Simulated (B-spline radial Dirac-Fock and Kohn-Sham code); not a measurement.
Level of theory: Dirac-Fock energy differences between relaxed states, corrected for Breit and QED terms; a radial finite-basis atomic code. Free neutral atoms.

Q: Order these X-ray lines by photon energy, lowest first.
A. K Kβ3
B. Te Lℓ
C. Sn Lβ15
D. Fm Mγ
E. Pu Mγ
F. Sc Kβ1

A: B (3332.4 eV), A (3590.1 eV), E (3768.4 eV), C (3905.7 eV), D (4410.3 eV), F (4460.7 eV).

Values without a named source are computed, but for edge energies of neutral atoms, which are taken from tables.
